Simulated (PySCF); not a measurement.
## Core-level binding energies of Cu(CO)(N(SiH3)2)

Cu(CO)(N(SiH3)2), CH6CuNOSi2 (singlet state).
Structure used (PBE0-D3(BJ)/def2-SVP), in Å, numbered top down from 1:
```xyz
12
CH6CuNOSi2 angstrom
Cu     0.002    0.000    1.629
C     -0.021    0.002    3.438
O     -0.039    0.008    4.568
N      0.026   -0.006   -0.201
Si     0.047    1.524   -1.004
Si    -0.007   -1.544   -0.987
H      1.245    1.707   -1.890
H      0.083    2.623    0.020
H     -1.165    1.759   -1.859
H     -1.218   -1.738   -1.855
H     -0.029   -2.632    0.049
H      1.192   -1.786   -1.858
```

Computed, not measured: PySCF 2.14.0, delta-SCF UKS SCAN, pcX-2 on the ionised atom (unc-x2c-TZVPall on a metal), pcseg-1 elsewhere, spin-free X2C. Vertical ΔSCF values, vacuum level as zero.

What binding energy does each computed site have?

```tsv
atom(s)	bonded to	level	binding energy (eV)	2p1/2 (eV)	count
Si5/Si6	N and 3 H	Si 2p3/2	106.44	107.07	2
N4	Cu and 2 Si	N 1s	402.88	–	1
Cu1	N and C	Cu 2p3/2	939.71	960.36	1
Si5/Si6	N and 3 H	Si 1s	1846.34	–	2
```

Which photon energy gives electrons from N 1s of N4 a kinetic energy of 150 eV, and what is their de Broglie wavelength?

hν = 402.88 + 150 = 552.88 eV, recoil neglected; λ = 12.264 Å/√(E/eV) = 1.00 Å.

What is the longest wavelength that can ionise N 1s of N4 vertically?

λ = hc/E = 12398.42 eV Å / 402.88 eV = 30.774 Å.

Atoms equivalent by their bonding share one computed value, that of the first of them. Not every level is listed. The 2p values add to the ΔSCF energy of one spin-free hole a correction within the shell (spin–orbit coupling, ligand field). 2p1/2 minus 2p3/2 (ligand field included): Cu 20.65 eV, Si 0.62 eV. Satellites of the metal's 2p lines aren't described. No level of carbon or oxygen is listed. Geometry: PBE0-D3(BJ)/def2-SVP; no solvent, vibrations or thermal averaging. Metal 2p energies of this one-determinant scheme are less reliable than its 1s energies.

Cost: the PySCF run behind this (12 atoms in its input) needed 66 s of wall time on one thread of Arm Neoverse V1, with a peak memory of 0.64 GiB. The host was shared with other jobs.
